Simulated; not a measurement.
Species: the bohrium ion Bh3+. Configuration: [Xe] 4f14 5d10 5f14 6s1.5 6p6 6d4 7d0.5 (fractional occupations, a model configuration).

Method: Dirac Kohn-Sham, PBE, spin-unpolarised, spherical densities, finite nucleus; open shells fill j = l - 1/2 first; Fermi nuclear charge, rms radius 5.97 fm (estimated from 0.836 A^(1/3) + 0.57 fm); computed with a radial shooting solver on a logarithmic mesh with Libxc functionals.

Energy parts (hartree):
| part | energy |
|---|---|
| total | -41788.7540 |
| kinetic | 56855.5923 |
| electron-nucleus | -113020.9136 |
| Hartree | 15016.1447 |
| exchange-correlation | -639.5774 |

Orbitals (lengths in bohr, moments of r in powers of bohr; r(90%) holds 90 % of the orbital's charge):
orbital,occ.,eigenvalue (hartree),<1/r>,r(90%)
1s1/2,2,-6220.957,166.1,0.0202
2s1/2,2,-1237.222,43.79,0.0706
2p1/2,2,-1202.674,44.12,0.0600
2p3/2,4,-894.3275,27.22,0.0767
3s1/2,2,-327.8045,15.53,0.172
3p1/2,2,-311.1895,15.52,0.164
3p3/2,4,-237.4282,11.02,0.195
3d3/2,4,-211.3726,10.92,0.173
3d5/2,6,-198.0580,10.19,0.181
4s1/2,2,-91.80351,6.637,0.357
4p1/2,2,-83.81771,6.548,0.355
4p3/2,4,-63.19967,5.015,0.412
4d3/2,4,-50.70913,4.846,0.411
4d5/2,6,-47.22260,4.585,0.426
4f5/2,6,-30.78536,4.363,0.412
4f7/2,8,-29.78040,4.265,0.419
5s1/2,2,-23.40575,3.047,0.700
5p1/2,2,-19.94354,2.941,0.721
5p3/2,4,-14.27784,2.346,0.839
5d3/2,4,-9.22410,2.135,0.917
5d5/2,6,-8.40262,2.027,0.955
6s1/2,1.5,-4.75270,1.312,1.49
6p1/2,2,-3.60179,1.196,1.62
5f5/2,6,-2.60807,1.602,1.25
6p3/2,4,-2.55892,0.9457,1.97
5f7/2,8,-2.45658,1.559,1.29
6d3/2,4,-1.27881,0.7062,2.67
6d5/2,0,-1.19485,0.6662,2.81
7d3/2,0.5,-0.49642,0.2818,6.38
7d5/2,0,-0.48147,0.2737,6.57

The highest occupied level is 7d3/2 at -13.508 eV. The configuration is held as typed, so some empty levels lie below it. The electron density at the nucleus is 2.244e+07 e/bohr^3. Summed over all electrons, <r^2> = 61.24 bohr^2, which gives a Langevin (diamagnetic) susceptibility term of -48.5 x 10^-6 cm^3/mol. The density falls to 0.001 e/bohr^3 at r = 4.03 bohr.

Cost: the calculation behind this took 0.23 s of wall time on one thread (processor not recorded).
